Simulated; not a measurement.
Problem. Charge is removed step by step from the 2s level of the tellurium ion Te48+, starting from [He] 2s2. Calculated with a radial shooting solver on a logarithmic mesh with Libxc functionals: scalar-relativistic Kohn-Sham, PBE, spin-unpolarised, spherical densities, finite nucleus; Fermi nuclear charge, rms radius 4.7423 fm. At the starting occupation the eigenvalue is -8754.9 eV. Estimate the energy to remove one whole electron from this level, the eigenvalue at the end, and how far E(n) bends from a straight line.

Solution. Delta-SCF 8852.0 eV; final eigenvalue -8949.8 eV; the deviation from the straight line is -24.442 eV at 0.5 electron removed, the largest on the grid computed. Slater's transition state (half an electron removed) gives 8853.2 eV. Integrating minus the eigenvalue over the occupation (Janak's theorem) gives 8852.9 eV. In this scalar-relativistic scheme the density is built from large components alone, so the theorem holds only approximately. The mean slope of the eigenvalue, de/dn, is 195 eV per electron. Ionisation energy of Te48+ in the NIST Atomic Spectra Database: 8821 eV (theoretical).

Beside tabulated values, note that spin-unpolarised runs miss the spin-polarisation part of the exchange energy of open shells.

Cost: 5 timed runs behind this took 0.02 to 0.03 s of wall time each (median 0.02 s), on one thread (processor not recorded).
